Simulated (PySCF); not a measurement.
Where the electron goes

Cyclo-(Me2SnCH2)2, C₆H₁₆Sn₂.
Geometry (PBE0-D3(BJ)/def2-SVP, Å), atoms numbered from 1 in this order:
```xyz
24
C6H16Sn2 angstrom
Sn     1.2586    0.3530   -0.8408
C      1.7242    2.3449   -1.5213
C      2.7553   -1.0556   -1.4908
C      0.7780    0.2473    1.2893
Sn    -1.2739   -0.3585    0.8409
C     -2.7629    1.0636    1.4783
C     -1.7445   -2.3478    1.5261
C     -0.7923   -0.2572   -1.2879
H      2.6828    2.6773   -1.0972
H      0.9372    3.0449   -1.2060
H      1.7959    2.3638   -2.6185
H      2.7633   -1.1183   -2.5887
H      2.5373   -2.0523   -1.0813
H      3.7519   -0.7411   -1.1486
H      1.3606   -0.5022    1.8468
H      0.8600    1.2137    1.8104
H     -2.4864    2.0730    1.1420
H     -3.7438    0.8050    1.0540
H     -2.8406    1.0648    2.5753
H     -1.7624   -2.3769    2.6253
H     -2.7279   -2.6632    1.1486
H     -0.9844   -3.0556    1.1656
H     -0.8762   -1.2203   -1.8148
H     -1.3674    0.4972   -1.8469
```

The calculation used TDDFT wB97X-D/def2-SVPD, vertical, gas phase, core orbitals frozen in the response, def2 core potentials past Kr (PySCF). Spin–orbit coupling is left out.

Kohn–Sham orbitals with the atoms that hold most of them (Löwdin shares over 4%, at most four atoms; ? is withheld):

| orbital | ε (eV) | atoms |
| --- | --- | --- |
| LUMO+2 | 2.04 | Sn1 17%, Sn5 17%, C4 12%, C8 12% |
| LUMO+1 | 2.01 | Sn1 22%, Sn5 22%, C3 5%, C6 5% |
| LUMO | 1.49 | ? |
| HOMO | -8.30 | ? |
| HOMO-1 | -8.78 | C4 26%, C8 26%, Sn1 13%, Sn5 13% |
| HOMO-2 | -9.30 | C4 30%, C8 30%, Sn5 9%, Sn1 8% |
| HOMO-3 | -9.55 | C2 14%, C3 14%, C6 13%, C7 13% |

(1) Give the leading atoms of the HOMO.

(2) Give the leading atoms of the LUMO.

(3) How does S1 compare with the orbital gap of 9.79 eV?

(4) Give energy, strength and leading configuration of S2, S4, S6 and S8, and follow the Löwdin shares of the leading atoms from the occupied to the empty orbital.

Results:

(1) C8 (bonded to 2 Sn and 2 H) 18%; C4 (bonded to 2 Sn and 2 H) 18%; Sn1 (bonded to 4 C) 11%; Sn5 (bonded to 4 C) 11%. By element: carbon 36% or more, tin 22%.

(2) Sn5 (bonded to 4 C) 22%; Sn1 (bonded to 4 C) 22%; C6 (bonded to Sn and 3 H) 4%; C3 (bonded to Sn and 3 H) 4%. By element: tin 44%, carbon 9% or more.

(3) S1 is at 6.03 eV (f = 0.0000), 3.77 eV below the gap, made of HOMO→LUMO+2 (68%), HOMO-1→LUMO (20%). Its leading pair isn't HOMO and LUMO; the energies of that pair differ by 10.34 eV. Without the coupling terms of the response equations the lowest excitation would equal the gap.

(4) 
- S2 (6.25 eV, f 0.377), HOMO→LUMO (88%): C8 18% → at most 5%, C4 18% → at most 5%, Sn5 11% → 22%, Sn1 11% → 22%
- S4 (6.77 eV, f 0.0000), HOMO-1→LUMO (71%): C4 26% → at most 5%, C8 26% → at most 5%, Sn5 13% → 22%, Sn1 13% → 22%
- S6 (6.98 eV, f 0.0001), HOMO→LUMO+1 (81%): C8 18% → at most 5%, C4 18% → at most 5%, Sn1 11% → 22%, Sn5 11% → 22%
- S8 (7.09 eV, f 0.033), HOMO-2→LUMO (81%): C4 30% → at most 5%, C8 30% → at most 5%, Sn5 9% → 22%, Sn1 8% → 22%

Löwdin shares depend on the basis, the more so with diffuse functions.

One conformer stands for the species.

Run time: the TDDFT wB97X-D/def2-SVPD run behind this (24 atoms in its input) needed 2.6 min on one thread of Arm Neoverse V2, with a peak memory of 1.8 GiB. The host was shared, so the time is rough.
